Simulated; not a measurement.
Species: Es. Configuration: [Rn] 5f11 7s2 (the NIST ground configuration).

All-electron calculation, Dirac Kohn-Sham, PBE, spin-unpolarised, spherical densities, finite nucleus; open shells are shared between the two j in proportion to 2j + 1; Fermi nuclear charge, rms radius 5.85 fm (estimated from 0.836 A^(1/3) + 0.57 fm). Program: a radial shooting solver on a logarithmic mesh with Libxc functionals.

Energy parts (hartree):
part                       energy
total                 -33969.5901
kinetic                43412.6129
electron-nucleus      -89374.3077
Hartree                12542.1012
exchange-correlation    -549.9965

Orbitals (lengths in bohr, moments of r in powers of bohr; r(max) is where P^2 peaks):
| orbital | occ. | eigenvalue (hartree) | <r^4> | r(max) |
|---|---|---|---|---|
| 1s1/2 | 2 | -5092.975 | 1.315e-07 | 0.007067 |
| 2s1/2 | 2 | -978.7199 | 0.00001713 | 0.04325 |
| 2p1/2 | 2 | -947.5976 | 9.523e-06 | 0.03013 |
| 2p3/2 | 4 | -743.6770 | 0.00002060 | 0.04002 |
| 3s1/2 | 2 | -252.6840 | 0.0006080 | 0.1226 |
| 3p1/2 | 2 | -238.1364 | 0.0005068 | 0.1129 |
| 3p3/2 | 4 | -190.2541 | 0.0008867 | 0.1323 |
| 3d3/2 | 4 | -167.2749 | 0.0005501 | 0.1011 |
| 3d5/2 | 6 | -158.0024 | 0.0006422 | 0.1062 |
| 4s1/2 | 2 | -66.99793 | 0.01189 | 0.2720 |
| 4p1/2 | 2 | -60.22506 | 0.01185 | 0.2671 |
| 4p3/2 | 4 | -47.28724 | 0.01947 | 0.3039 |
| 4d3/2 | 4 | -36.56156 | 0.01956 | 0.2906 |
| 4d5/2 | 6 | -34.25137 | 0.02230 | 0.3008 |
| 4f5/2 | 6 | -20.11920 | 0.02106 | 0.2516 |
| 4f7/2 | 8 | -19.48173 | 0.02241 | 0.2559 |
| 5s1/2 | 2 | -15.29153 | 0.1961 | 0.5545 |
| 5p1/2 | 2 | -12.50665 | 0.2271 | 0.5660 |
| 5p3/2 | 4 | -9.18881 | 0.3783 | 0.6396 |
| 5d3/2 | 4 | -5.10441 | 0.5904 | 0.6784 |
| 5d5/2 | 6 | -4.61235 | 0.6866 | 0.7016 |
| 6s1/2 | 2 | -2.11627 | 4.893 | 1.166 |
| 6p1/2 | 2 | -1.29436 | 8.107 | 1.265 |
| 6p3/2 | 4 | -0.79017 | 17.59 | 1.484 |
| 5f5/2 | 4.71429 | -0.19957 | 6.782 | 0.8395 |
| 7s1/2 | 2 | -0.14764 | 487.5 | 3.249 |
| 5f7/2 | 6.28571 | -0.13412 | 9.314 | 0.8576 |
| 7p1/2 | 0 | -0.04796 | 2113 | 4.341 |
| 6d3/2 | 0 | -0.03352 | 826.0 | 2.283 |
| 6d5/2 | 0 | -0.01945 | 1651 | 2.561 |

The highest occupied level is 5f7/2 at -3.649 eV. For comparison, the ionisation energy in NIST's Atomic Spectra Database is 6.368 eV (measured). In exact Kohn-Sham theory the highest level is minus the ionisation energy, but local and semilocal functionals leave it too shallow, through self-interaction and a potential that decays too fast; potentials with the right tail come closer.

Beside tabulated values, note that spin-unpolarised runs miss the spin-polarisation part of the exchange energy of open shells.

The calculation behind this needed 0.3 s of wall time on one thread (processor not recorded).
